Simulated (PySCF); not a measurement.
## What settings do to a single point of [Bi(SH)4]+

The sound run of [Bi(SH)4]+ (singlet) uses PySCF 2.14.0, RKS B3LYP, Bi def2-SVP with ECP60, S def2-SVP, H def2-SVP; non-relativistic Hamiltonian with scalar-relativistic core potentials where named; density fitting; no spin-orbit coupling, grid (50, 194), threshold 1e-8 Eh and 55 cycles, at the relaxed geometry:

```xyz
9

Bi    0.1507    0.3588   -0.0092
S     0.0306   -1.3355    1.8577
H    -0.5056   -0.4430    2.7306
S     0.2906   -0.9645   -2.1537
H    -0.5400   -1.9358   -1.6875
S     2.1511    1.8951    0.0171
H     2.9809    0.9420   -0.4837
S    -1.8722    1.8421    0.2637
H    -1.3604    2.8161   -0.5352
```

There Bi1 has a Mulliken charge of 0.69 e and the dipole about the centre of mass is 0.04 D. Each run below changes one thing and starts from free metal ions and neutral atoms unless it says otherwise; with 55 cycles, smearing, a level shift and second-order steps follow where DIIS fails, and their cycles count. Energy shifts count from the sound run.

**Question.** One further run converged with energy shift (eV) 0.47, largest force component (eV/Å) 1.57, charge on Bi1 (e) 0.70, dipole about the centre of mass (D) 0.04. Which change was it?
A. start from the bare core Hamiltonian, limit 64 cycles
B. grid (40, 110)
C. all coordinates × 1.05

**Answer.** C.

**Question.** And the other changes listed?

**Answer.** 
```
                                               change    outcome  cycles  energy shift (eV)  largest force component (eV/Å)  charge on Bi1 (e)  dipole about the centre of mass (D)
                                       grid (40, 110)  converged       9             0.0212                            0.05               0.69                                 0.04
start from the bare core Hamiltonian, limit 64 cycles  converged      16             0.0000                            0.02               0.69                                 0.04
```

Forces carry noise of the integration grid, about 0.01 to 0.03 eV/Å.

Cost: 5 timed runs behind this (inputs of 9 atoms) needed 3.3 s to 3 min of wall time each (median 5.4 s), on 2 threads of Intel Xeon 6975P-C (Granite Rapids). The hosts were shared with other jobs.
